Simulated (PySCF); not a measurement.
Geometry:
```csv
atom,x (Å),y (Å),z (Å)
Ga1,-0.008,-0.017,-2.418
C2,0.037,-0.015,-0.308
N3,0.034,-0.009,0.848
C4,0.030,0.001,2.256
H5,-1.008,-0.027,2.617
H6,0.519,0.917,2.615
H7,0.573,-0.878,2.628
F8,1.704,-0.023,-2.796
F9,-0.873,1.480,-2.718
F10,-0.884,-1.506,-2.720
```

Geometry: PBE0-D3(BJ)/def2-SVP; GIAO absolute shieldings from PySCF 2.14.0 with density-fitted response routines, gas phase, non-relativistic, averaged over equivalent atoms.

At B3LYP/pcSseg-1 (pcSseg-2 on Ga) (180 basis functions, 14 s wall time on 1 thread of an Intel Xeon 6975P-C, shared host):
```csv
atoms,σ (ppm)
Ga1,1629.7
C2,38.8
C4,153.1
N3,84.8
H5/H6/H7,27.96
F8/F9/F10,367.3
```

Estimate the result of repeating the calculation with PBE/pcSseg-1 (pcSseg-2 on Ga).

## Answers


```csv
atoms,σ at PBE/pcSseg-1 (pcSseg-2 on Ga),change
Ga1,1577.2,-52.5
C2,44.1,+5.3
C4,154.2,+1.1
N3,88.4,+3.6
H5/H6/H7,27.81,-0.15
F8/F9/F10,344.3,-23.0
```

The largest change is at Ga1 (Ga bonded to C, 3 F). Cost: 180 basis functions, 19 s wall time on 1 thread of an Intel Xeon 6975P-C, shared host.

Relativistic effects, spin–orbit coupling among them, are left out; they matter for Ga and for the light atoms bonded to it.
